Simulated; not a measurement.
A nudged elastic band was laid between two geometries of FH3HfO3 (8 atoms, charge 0, multiplicity 1).

The calculation used an electronic-structure code, UKS PBE-D4/def2-SVP.

```json
{
 "movable images": "7",
 "climbing image": "yes",
 "spring": "5.0 eV/Å²",
 "optimiser": "quadratic models (default)",
 "start path": "through a guess of the saddle point",
 "force threshold": "0.05 eV/Å",
 "iteration limit": "60",
 "end points": "relaxed"
}
```

Image 0:

```xyz
8
Properties=species:S:1:pos:R:3
Hf 0.313 -0.193 -0.034
F 1.952 -1.209 -0.225
O -0.749 -0.445 -1.631
H -1.352 -0.504 -2.380
O 0.776 1.672 0.187
O -0.632 -0.849 1.521
H 0.884 2.624 0.297
H -1.192 -1.096 2.266
```

Image 8:

```xyz
8
Properties=species:S:1:pos:R:3
Hf -0.857 0.794 0.162
F 0.235 -2.276 -0.600
O -0.351 0.010 -1.396
H 0.058 -1.420 -1.079
O 0.310 2.330 0.500
O -0.424 -0.638 1.395
H 1.141 2.651 0.112
H -0.112 -1.452 0.905
```

Q: Which bonds break or form, and what moves?

A: Bonds broken: Hf1–F2, O3–H4. Bonds formed: F2–H4. FH3HfO3 becomes FH + H2HfO3.

Q: What energy profile does the band end with?

A: The forces met the threshold. The highest image is number 6 of 0 to 8, 3.24 eV above the first end and 0.14 eV above the last; the last end lies 3.10 eV above the first. Neighbouring images differ by up to 1.5 eV, so the band resolves the path poorly. A vibrational analysis at the climbing image gives one clearly imaginary mode, 119i cm⁻¹: a first-order saddle point. The orbitals stay closed-shell, which can raise the energy where a bond breaks towards radicals; this wasn't checked here.

| image | path coordinate (Å) | energy (eV) | Hf1–F2 (Å) | O3–H4 (Å) | F2–H4 (Å) |
| --- | --- | --- | --- | --- | --- |
| 0 | 0.00 | 0.00 | 1.94 | 0.96 | 4.01 |
| 1 | 0.67 | 0.05 | 1.93 | 0.96 | 3.72 |
| 2 | 1.33 | 0.19 | 1.92 | 0.97 | 3.17 |
| 3 | 2.00 | 0.54 | 1.91 | 0.98 | 2.55 |
| 4 | 2.67 | 1.23 | 1.95 | 0.99 | 1.93 |
| 5 | 3.33 | 2.70 | 2.30 | 1.13 | 1.33 |
| 6 | 4.00 | 3.24 | 2.96 | 1.54 | 0.99 |
| 7 | 4.90 | 3.14 | 3.31 | 1.53 | 0.99 |
| 8 | 5.80 | 3.10 | 3.35 | 1.52 | 1.00 |

Q: What is the geometry of the highest image?

A: 
```xyz
8
Properties=species:S:1:pos:R:3:forces:R:3
Hf -0.953 0.703 0.213 0.00 0.01 0.00
F 0.942 -1.414 -0.613 -0.02 0.01 -0.01
O -0.941 -0.055 -1.438 0.00 0.00 -0.01
H 0.225 -1.024 -1.177 0.02 -0.01 0.01
O 0.539 1.964 0.338 0.00 -0.01 0.00
O -0.812 -0.735 1.533 0.01 -0.01 0.00
H 1.349 2.128 -0.172 0.00 0.00 0.00
H -0.348 -1.567 1.315 0.00 0.00 0.00
```

The band took 20 iterations and about 27 core-minutes.

Time of the run: 7.2 min on 4 threads of Arm Neoverse N1, on a shared host, peak memory 0.2 GiB.
